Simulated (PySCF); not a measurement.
C₄H₆BF, SMILES C=C=CB(C)F. Heavy atoms are numbered as in [CH2:1]=[C:2]=[CH:3][B:4]([CH3:5])[F:6]. Hydrogens are named by the atom that carries them.

Geometry optimised at B3LYP-D3(BJ)/def2-SVP. The structure was generated by enumeration, and PubChem lists no compound with its InChIKey, so it may never have been made. The values are those of a single conformer.

Computed with HF/def2-TZVP (PySCF).

ESP charges are fitted to the potential on shells at 1.4 to 2.0 van der Waals radii. Atomic charges (e), one atom of each kind:

```json
[
 {"atom": "C1 (CH2)", "meta-Löwdin": "-0.30", "Mulliken": "-0.29", "ESP fit": "-0.70"},
 {"atom": "C2", "meta-Löwdin": "0.13", "Mulliken": "0.12", "ESP fit": "0.38"},
 {"atom": "C3 (CH)", "meta-Löwdin": "-0.32", "Mulliken": "-0.47", "ESP fit": "-0.75"},
 {"atom": "B4", "meta-Löwdin": "0.56", "Mulliken": "0.62", "ESP fit": "0.96"},
 {"atom": "C5 (CH3)", "meta-Löwdin": "-0.44", "Mulliken": "-0.44", "ESP fit": "-0.81"},
 {"atom": "F6", "meta-Löwdin": "-0.37", "Mulliken": "-0.35", "ESP fit": "-0.40"},
 {"atom": "H on C1", "meta-Löwdin": "0.14", "Mulliken": "0.16", "ESP fit": "0.27"},
 {"atom": "H on C3", "meta-Löwdin": "0.13", "Mulliken": "0.14", "ESP fit": "0.23"},
 {"atom": "H on C5", "meta-Löwdin": "0.11", "Mulliken": "0.13", "ESP fit": "0.18"}
]
```

Computed Mayer and Wiberg (Löwdin basis) orders of the bonds:
```json
[
 {"bond": "C1–C2", "Mayer": "1.95", "Wiberg": "2.17"},
 {"bond": "C2–C3", "Mayer": "1.80", "Wiberg": "1.95"},
 {"bond": "C3–B4", "Mayer": "1.02", "Wiberg": "1.20"},
 {"bond": "B4–C5", "Mayer": "1.04", "Wiberg": "1.30"},
 {"bond": "B4–F6", "Mayer": "1.05", "Wiberg": "1.96"}
]
```
